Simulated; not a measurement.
Species: cyclopentaneselenol, C5H10Se, net charge 0, singlet state. 
Structure (B3LYP-D3(BJ)/def2-TZVP minimum search):
```xyz
16

Se     1.4327     0.8415    -0.1560
C     -0.0033    -0.4865     0.1272
C     -0.9059    -0.7484    -1.0742
C     -2.1188    -1.4549    -0.4465
C     -2.2492    -0.8575     0.9814
C     -0.9755    -0.0079     1.2080
H      2.1346     0.0633    -1.1903
H      0.4825    -1.4100     0.4438
H     -1.2006     0.2064    -1.5160
H     -0.4188    -1.3364    -1.8526
H     -1.9339    -2.5291    -0.3887
H     -3.0236    -1.3195    -1.0390
H     -2.3254    -1.6510     1.7252
H     -3.1455    -0.2454     1.0809
H     -0.5663    -0.1093     2.2126
H     -1.1978     1.0509     1.0514
```

Wanted: vertical triplet-singlet gap (E(triplet) - E(singlet); each state is the SCF solution reached for its spin), in eV. Correlated levels leave the core frozen unless marked. UHF or UKS for open shells. Spin-orbit coupling is left out. The frozen core is the preceding noble-gas configuration, with the filled d and f shells of earlier blocks. No relativistic terms. 

```tsv
level	program	vertical triplet-singlet gap (eV)
HF/aug-cc-pVDZ	unnamed code	4.32
HF/aug-cc-pVTZ	unnamed code	4.27
B3LYP/def2-TZVPD	unnamed code	4.43
CAM-B3LYP/def2-TZVPD	unnamed code	4.54
wB97X-V/def2-TZVPD	unnamed code	4.69
B2PLYP/def2-TZVPD	unnamed code	4.51
MP2/aug-cc-pVDZ	unnamed code	4.62
CCSD/aug-cc-pVDZ	unnamed code	4.54
CCSD(T)/aug-cc-pVDZ	unnamed code	4.53
```
